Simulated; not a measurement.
Reactions of `B[SiH2][SiH3]`.

Gas-phase electronic energies from the program, PBE0-D4/def2-TZVP geometries. CCSD(T)/CBS is the MP2 limit (def2-TZVPP, def2-QZVPP) plus CCSD(T) − MP2 in def2-TZVPP, frozen cores. This one scheme is used for every species. DFT in def2-TZVPP. B3LYP here is the variant with VWN-RPA as its local correlation; programs differ in this. def2 core potentials past Kr. For Ga, Sb outer-core shells are correlated without core-valence functions, which leaves a few kJ/mol of doubt a bond. Scalar relativity is left out up to krypton. One conformer a species, not always the lowest. Close contacts that the SMILES don't draw, and that count in the energies: H···B 1.38 Å in `B[SiH2][SbH][CH3]`.

```csv
reaction,ωB97X-V (kJ/mol),B3LYP-D4 (kJ/mol),CCSD/CBS(def2) (kJ/mol),CCSD(T)/CBS(def2) (kJ/mol)
`B[SiH2][SiH3]` + `CC[O][GaH2]` → `[BH2][GaH][O]CC` + `[SiH3][SiH3]`,-6,-5,-11,-9
`B[SiH2][SiH3]` + `C1C[SiH2]1` → `BC1C[SiH2]1` + `[SiH3][SiH3]`,-75,-77,-76,-81
`B[SiH2][SiH3]` + `CCl` → `[SiH3][SiH2]CCl` + BH₃,4,5,3,3
`B[SiH2][SiH3]` + `[CH3][SbH2]` → `B[SiH2][SbH][CH3]` + SiH₄,-58,-63,-62,-75
`B[SiH2][SiH3]` + `BN[SiH2]Cl` → `BN([SiH2][SiH3])[SiH2]Cl` + BH₃,-44,-46,-47,-48
`B[SiH2][SiH3]` + `N=C(O)[SiH3]` → `B/N=C(/O)[SiH3]` + `[SiH3][SiH3]`,-123,-136,-121,-122
`B[SiH2][SiH3]` + `[SiH3][SiH3]` → `B[SiH2][SiH2][SiH3]` + SiH₄,-6,-7,-6,-8
```

Largest T1 diagnostic: 0.015, for `B/N=C(/O)[SiH3]`.

Wall times of runs on species here (4 to 15 atoms): PBE0-D4/def2-TZVPP single point (17 runs), 0.45 to 6.5 s each on 2 to 4 threads, plus one NVIDIA H100 GPU for 2 of the runs; PBE0-D4/def2-TZVP vibrational analysis (14 runs), 3.5 s to 3.2 min each on 2 to 4 threads. They ran on various AMD EPYC, Arm Neoverse and Intel Xeon processors (where recorded). Some hosts and some GPUs were shared with other jobs. The program was a development build.
